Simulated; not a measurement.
Reactions of `CN[SiH2]F`.

Calculated with an electronic-structure code (gas phase, PBE0-D4/def2-TZVP geometries, no zero-point term in ΔE). CCSD(T)/CBS is the MP2 limit (def2-TZVPP, def2-QZVPP) plus CCSD(T) − MP2 in def2-TZVPP, frozen cores. This one scheme is used for every species, atoms too. DFT in def2-TZVPP. B3LYP here is the variant with VWN-RPA as its local correlation; programs differ in this. No spin–orbit coupling; open shells (•) take unrestricted orbitals. Spin–orbit coupling would lower the free atoms: a little for C, F, Si. Elements past krypton have def2 core potentials. For Ga, In, Sn outer-core shells are correlated without core-valence functions, so the limit isn't a true one: a few kJ/mol of doubt a bond, and 10 to 20 or more in all where bonds break to atoms. Scalar relativity is left out up to krypton. One conformer a species, not always the lowest.

| reaction | B3LYP-D4 (kJ/mol) | PBE-D4 (kJ/mol) | CCSD/CBS(def2) (kJ/mol) | CCSD(T)/CBS(def2) (kJ/mol) |
| --- | --- | --- | --- | --- |
| `CN[SiH2]F` + `BNBNC` → `BN[SiH2]NC` + `CNBF` | 27 | 26 | 29 | 29 |
| `CN[SiH2]F` + `C[SiH2]OP` → `C[SiH2]O[SiH2]F` + `CNP` | -45 | -42 | -48 | -47 |
| `CN[SiH2]F` + `[OH][InH][Cl]` → `C[O][InH][Cl]` + `N[SiH2]F` | 19 | 21 | 21 | 21 |
| `CN[SiH2]F` → C• + F• + 6 H• + N• + Si• | 3634 | 3660 | 3595 | 3637 |
| `CN[SiH2]F` + `C=N[SiH](F)CCl` → `CN[SiH2]CCl` + `C=N[SiH](F)F` | 2 | 3 | 1 | 1 |
| `CN[SiH2]F` → `F[SiH3]` + `C=N` | 193 | 200 | 199 | 198 |
| `CN[SiH2]F` + CH₃OH → `CO[SiH2]F` + CH₃NH₂ | -40 | -34 | -40 | -39 |
| `CN[SiH2]F` + `[AlH2][SH]` → `F[SiH2][S][AlH2]` + CH₃NH₂ | 6 | -3 | 5 | 3 |
| `CN[SiH2]F` + `[CH3][SnH2][GaH2]` → `[CH3][SnH2][SiH2]F` + `C[NH][GaH2]` | 55 | 46 | 56 | 53 |
| `CN[SiH2]F` + `O[SiH2]S[SiH2]Cl` → `O[SiH2]S[SiH2]F` + `CN[SiH2]Cl` | 7 | 6 | 6 | 6 |

Largest T1 diagnostic: 0.016, for `C[O][InH][Cl]`.

Wall times of runs on species here (5 to 14 atoms): PBE-D4/def2-TZVPP single point (26 runs), 0.65 to 6.5 s each on 2 to 4 threads; B3LYP-D4/def2-TZVPP single point (26 runs), 0.85 to 9.6 s each on 2 to 4 threads; PBE0-D4/def2-TZVP relaxation (26 runs), 2.8 s to 4 min each on 2 to 4 threads, plus one NVIDIA H100 GPU for one of the runs; PBE0-D4/def2-TZVP vibrational analysis (20 runs), 7.5 s to 4.7 min each on 2 to 4 threads. They ran on various AMD EPYC, Arm Neoverse and Intel Xeon processors (where recorded). Some hosts and some GPUs were shared with other jobs. The program was a development build.
